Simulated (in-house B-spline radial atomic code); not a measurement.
What moves the levels of Es ([Rn] 5f11 7s2)? Computed with a radial B-spline atomic code at the basis-set limit: Dirac-Hartree-Fock, average of configuration, Fermi nucleus of rms radius 5.85048 fm.

Baseline run (computed): total energy -33952.7680 hartree, 1s1/2 at -5125.368 hartree, 7s1/2 at -5.4788 eV with <r> = 4.184 bohr.

Scaling the speed of light c (a factor of 100 is close to the non-relativistic limit):

```json
{"c/c0": "0.95", "ΔE (hartree)": "-535.59", "7s1/2 level (eV)": "-5.68657", "7s1/2 <r> (bohr)": "4.055"}
{"c/c0": "0.98", "ΔE (hartree)": "-198.45", "7s1/2 level (eV)": "-5.55315", "7s1/2 <r> (bohr)": "4.137"}
{"c/c0": "1.02", "ΔE (hartree)": "180.66", "7s1/2 level (eV)": "-5.41362", "7s1/2 <r> (bohr)": "4.228"}
{"c/c0": "2", "ΔE (hartree)": "2736.7", "7s1/2 level (eV)": "-4.68856", "7s1/2 <r> (bohr)": "4.82"}
{"c/c0": "100", "ΔE (hartree)": "3409.4", "7s1/2 level (eV)": "-4.5416", "7s1/2 <r> (bohr)": "4.969"}
```

Changing the nucleus:

```tsv
nucleus	ΔE (eV)
Gaussian nucleus of rms radius 5.85048 fm	-10.5
uniform spherical nucleus of rms radius 5.85048 fm	2.09
Gaussian nucleus of rms radius 0.01 fm	-1010
Fermi nucleus of rms radius 5.7335 fm	-27.5
Fermi nucleus of rms radius 5.9675 fm	27.7
```

A larger nucleus binds the electrons less, roughly as the density at the nucleus times the change of the nuclear <r²>. At equal rms radius the shape enters only through higher moments. A radius of 0.01 fm is nearly a point.

(1) The nuclear charge is raised by 0.1. What does the Hellmann-Feynman theorem predict for the energy, and what is found?

## Answers

(1) dE/dZ ≈ -Σ<1/r>, which is -902.505 at the start and -904.241 at the end; their mean times 0.1 is -90.337 hartree, and the two runs differ by -90.31 hartree. The gap comes from the finite nucleus, inside which the potential is weaker than 1/r.

Run times: 12 timed runs behind this took 1.5 to 4.7 s of wall time each (median 2.1 s), on one thread (processor not recorded).
